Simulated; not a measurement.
Results at the PBE0-D4/def2-TZVP geometry: HOMO–LUMO gap (ωB97M-V/def2-TZVPP) 11.62 eV; HOMO–LUMO gap (PBE0/def2-TZVPP) 7.73 eV; HOMO energy (ωB97M-V/def2-TZVPP) -9.36 eV.

Each molecule was computed in one conformer, which needn't be the lowest.

(1) Which molecule gave them?
A. `C[C](=N)[InH][Cl]`
B. `CC(=N)C(N)F`
C. `NC[CH2][GeH3]`
D. `F[Si@H]1O[C@@H]1Cl`

Answers

(1) C. The others give `C[C](=N)[InH][Cl]`: 8.53, 4.76, -9.09; `CC(=N)C(N)F`: 11.77, 7.26, -9.92; `F[Si@H]1O[C@@H]1Cl`: 11.34, 7.35, -10.02.

Wall times of runs on species here: PBE0-D4/def2-TZVP vibrational analysis (2 runs), 2.1 to 2.3 min each. They ran on 2 to 4 threads of Arm Neoverse V1 or Intel Xeon Platinum 8488C. Shared hosts; development build.
